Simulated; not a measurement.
## Si29H35(CH3)1 nanodot, groups spread as far apart as possible (charge 0, multiplicity 1)

These are the program with PBE0-D3(BJ)/def2-SVP // PBE-D3(BJ)/def2-SVP values and carry that method's errors.

| Item | Value |
|---|---|
| HOMO | -7.10 eV |
| dipole moment | 1.00 D |
| LUMO | -1.78 eV |
| HOMO–LUMO gap | 5.32 eV |
| vertical ionisation energy (Delta-SCF) | 8.00 eV |
| vertical electron affinity (Delta-SCF) | 0.91 eV |
| total energy | -229954.66 eV |

```xyz
68

Si     0.1853     0.1852    -0.0690
Si    -1.1797    -1.1795     1.2709
Si    -1.1743     1.5417    -1.4268
Si     1.5425    -1.1745    -1.4258
Si     1.5402     1.5410     1.2943
Si    -2.5609    -2.5611    -0.0515
Si    -2.5349     0.1784    -2.7881
Si    -2.5369     0.1762     2.6436
Si    -2.5405     2.8992    -0.0649
Si     0.1800    -2.5368    -2.7863
Si     0.1760    -2.5361     2.6443
Si     0.1878     2.9072    -2.7842
Si     0.1747     2.8992     2.6560
Si     2.9005    -2.5393    -0.0628
Si     2.9074     0.1875    -2.7838
Si     2.8980     0.1764     2.6573
Si     2.9042     2.9044    -0.0633
Si    -3.8883    -1.2929    -1.5351
Si    -3.9019     1.6453     1.3997
Si    -1.2907    -3.8898    -1.5322
Si    -1.2790    -1.2816    -4.1508
Si    -1.2947     1.6439     4.0110
Si    -1.2935     4.2599     1.4060
Si     1.6474    -3.9006     1.4026
Si     1.6422    -1.2926     4.0122
Si     1.6604     1.6599    -4.1430
Si     1.6527     4.2668    -1.5288
Si     4.2601    -1.2911     1.4080
Si     4.2666     1.6530    -1.5288
H     -3.4007     1.0664    -3.6527
H     -3.4029    -0.7107     3.5108
H     -3.4065     3.7653    -0.9510
H      1.0686    -3.4030    -3.6499
H     -0.7108    -3.4023     3.5114
H     -0.6966     3.7742    -3.6511
H      1.0579     3.7647     3.5256
H      3.7673    -3.4054    -0.9483
H      3.7747    -0.6969    -3.6505
H      3.7628     1.0604     3.5270
H      3.7693     3.7696     0.8247
H     -4.5136    -2.2612    -2.5141
H     -5.0109    -0.5786    -0.8316
H     -5.0172     0.9335     0.6844
H     -4.5243     2.6172     2.3749
H     -2.2575    -4.5183    -2.5106
H     -0.5750    -5.0101    -0.8263
H     -2.2491    -2.2518    -4.7835
H     -0.5583    -0.5621    -5.2574
H     -2.2723     2.6155     4.6301
H     -0.5835     0.9310     5.1279
H     -2.2684     4.8781     2.3808
H     -0.5814     5.3774     0.6949
H      0.9379    -5.0181     0.6886
H      2.6198    -4.5200     2.3793
H      0.9282    -0.5807     5.1279
H      2.6136    -2.2695     4.6328
H      0.9518     0.9514    -5.2644
H      2.6371     2.6363    -4.7560
H      0.9376     5.3788    -0.8121
H      2.6262     4.8924    -2.5002
H      4.8788    -2.2654     2.3831
H      5.3771    -0.5781     0.6971
H      5.3791     0.9384    -0.8122
H      4.8917     2.6267    -2.5004
C     -3.6383    -3.6369     1.0957
H     -4.3008    -4.3007     0.5047
H     -4.2669    -2.9927     1.7433
H     -2.9952    -4.2640     1.7458
```
